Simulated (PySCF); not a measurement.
Species: C₄H₆FGa.
Cartesian coordinates in Å at the PBE0-D3(BJ)/def2-SVP level; atoms count from 1:
```
atom  x, y, z in Å
F1    -3.0964    1.1819   -0.6694
Ga2   -1.4539    0.6585   -0.3398
C3     0.2336    1.6007   -0.3491
C4     1.1363    0.6633   -0.0010
C5     0.7691   -0.7765    0.3062
C6    -0.7228   -1.1061    0.1357
H7     0.5370    2.6290   -0.5539
H8     2.2062    0.9030    0.0850
H9     1.1025   -0.9893    1.3380
H10    1.3983   -1.4283   -0.3260
H11   -1.1706   -1.5379    1.0418
H12   -0.8978   -1.8257   -0.6789
```

The closed-shell ground state was solved at several levels (PySCF, density fitting, gas phase). The calculation is non-relativistic and has no spin–orbit coupling, an omission that weighs most on gallium.

```
           level  basis functions  total energy (Eh)  HOMO (eV)  LUMO (eV)  gap (eV)  dipole (D)
  PBE0/def2-TZVP              239         -2180.3156      -7.52      -0.98      6.54        2.88
PBE0/aug-cc-pVDZ              205         -2180.2147      -7.56      -1.05      6.51        2.99
     PBE0/6-31G*              114         -2179.9287      -7.35      -0.79      6.56        2.91
   PBE0/pcSseg-0               82         -2177.4433      -7.66      -0.86      6.80        2.55
   PBE0/pcSseg-2              327         -2180.3552      -7.55      -1.03      6.52        2.96
    PBE0/cc-pVDZ              127         -2180.1933      -7.44      -0.87      6.57        2.84
   PBE0/def2-SVP              132         -2179.7788      -7.50      -0.91      6.59        2.79
```

(1) Estimate the row for PBE0/cc-pVTZ, a basis of 277 functions; the other rows only guide the guess.

(2) How much does the basis alone move the frontier levels among the 8 PBE0 rows (the withheld one included)?

(3) How far do the dipole and the HOMO energy spread over the levels?

## Answers

(1) Total energy -2180.3420 Eh, HOMO -7.50 eV, LUMO -0.96 eV, gap 6.54 eV, dipole 2.83 D.

(2) The HOMO by 0.31 eV and the LUMO by 0.26 eV. By rising basis size (HOMO, LUMO in eV): pcSseg-0 -7.66, -0.86; 6-31G* -7.35, -0.79; cc-pVDZ -7.44, -0.87; def2-SVP -7.50, -0.91; aug-cc-pVDZ -7.56, -1.05; def2-TZVP -7.52, -0.98; cc-pVTZ -7.50, -0.96; pcSseg-2 -7.55, -1.03.

(3) The dipole runs from 2.55 to 2.99 D (mean 2.84 D) and the HOMO from -7.66 to -7.35 eV.

Timing: 8 timed runs behind this (inputs of 12 atoms) took 8.1 to 67 s of wall time each (median 23 s), on one thread of Arm Neoverse V1. Of these: PBE0/pcSseg-0 NMR shielding, 8.1 s; PBE0/6-31G* NMR shielding, 13 s; PBE0/cc-pVDZ NMR shielding, 16 s; PBE0/aug-cc-pVDZ NMR shielding, 31 s; PBE0/cc-pVTZ NMR shielding, 49 s; PBE0/pcSseg-2 NMR shielding, 67 s. This isn't a like-for-like benchmark. The hosts were shared with other jobs.
